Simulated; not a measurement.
An input meant for the cluster CrO3²⁺ (charge 2, singlet).

```yaml
crystal:
  periodic: [false, false, false]
  atoms:
    - {symbol: Cr, position_ang: [-0.610340, 0.096431, 0.270045]}
    - {symbol: O, position_ang: [-1.070646, 1.486199, -0.179018]}
    - {symbol: O, position_ang: [1.117913, -0.528657, 0.489922]}
    - {symbol: Xx, position_ang: [0.563083, -1.053983, -0.580959]}
basis:
  gaussian: {orbitals: def2-TZVP}
total_charge: 2
hamiltonian: {xc: {name: r2SCAN}}
correlation: {method: rpa}
scf: {omitted_lower_state_checks: [starts]}
```

```sh
$ dft run in.yaml --threads 2 --pin off --events-out ev --progress --plain --max-ram 4352MiB
```

It prints (some lines left out):

```
Error: YAML parse error: error: line 7 column 16: `Xx` is not an element symbol (H … Og, case-exact)
 --> <input>:7:16
  |
5 |     - {symbol: O, position_ang: [-1.070646, 1.486199, -0.179018]}
6 |     - {symbol: O, position_ang: [1.117913, -0.528657, 0.489922]}
7 |     - {symbol: Xx, position_ang: [0.563083, -1.053983, -0.580959]}
  |                ^ `Xx` is not an element symbol (H … Og, case-exact)
8 | basis:
9 |   gaussian: {orbitals: def2-TZVP}
  |
```

In this input an element symbol is wrong. The input was rejected before any iteration.

Cost: a run of the calculation behind this (4 atoms in its input) lasted 0.06 s of wall time on 2 threads of Arm Neoverse V1. The host was shared with other jobs. The program was a development build.
